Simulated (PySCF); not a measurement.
Species: AuCl3(py), C5H5AuCl3N (singlet state).
Structure used (PBE0-D3(BJ)/def2-SVP), in Å, numbered top down from 1:
```
atom  x, y, z in Å
Au1    0.042    2.534   -0.002
Cl2    1.673    2.506    1.628
Cl3    0.078    4.804   -0.016
Cl4   -1.592    2.538   -1.629
N5     0.009    0.441    0.004
C6    -0.164   -0.226   -1.147
C7    -0.189   -1.613   -1.182
C8    -0.045   -2.322    0.007
C9     0.128   -1.615    1.194
C10    0.158   -0.228    1.156
H11   -0.316    0.384   -2.039
H12   -0.326   -2.120   -2.138
H13   -0.067   -3.414    0.009
H14    0.245   -2.125    2.151
H15    0.333    0.378    2.047
```

Computed with PySCF, PBE0-D3(BJ)/def2-SVP geometry optimisation, gas phase, def2 core potentials past Kr.

Take the most abundant isotopes and a rigid rotor. The values belong to one conformer.

Q: Give the principal moments of inertia and the rotational constants in MHz.

A: Ia = 456.89, Ib = 1136.74, Ic = 1539.95 u·Å²; 505379 MHz·u·Å²/I gives A = 1106, B = 444.6, C = 328.2 MHz.

Q: What kind of rotor is it?

A: An asymmetric top; Ray's κ = -0.701.

Q: Is it planar, by Δ = Ic − Ia − Ib?

A: Not planar: Δ = Ic − Ia − Ib = -53.69 u·Å². For a rigid frame Δ = −2 Σ m c², so Σ m c² = 26.84 u·Å² lies off the ab plane: 4.78 from hydrogen and 22.06 from heavier atoms. The atom farthest from that plane is 1.14 Å away.

Q: Predict some low-J microwave lines.

A: The dipole components are |μa| = 9.56 D, |μb| = 0.00 D, |μc| = 0.00 D; the symmetry axis of this C2 structure is a, so μb and μc vanish by symmetry and there are no b-type or c-type lines. Some of the stronger lines:

```
type  branch         J(Ka,Kc)   MHz  lower level (cm⁻¹)
   a       Q  2(1,1) ← 2(1,2)   349               0.096
   a       R  1(0,1) ← 0(0,0)   773               0.000
   a       R  2(1,2) ← 1(1,1)  1429               0.048
   a       R  2(0,2) ← 1(0,1)  1531               0.026
   a       R  2(1,1) ← 1(1,0)  1662               0.052
```

No frequency check. No vibrational averaging or centrifugal distortion is included, and the geometry carries the error of its method. Quadrupole hyperfine structure (14N, 35Cl) is left out.

The PBE0-D3(BJ)/def2-SVP geometry optimisation behind this (15 atoms in its input) took 22 min of wall time on one thread of Arm Neoverse N1, with a peak memory of 0.97 GiB. The host was shared with other jobs.
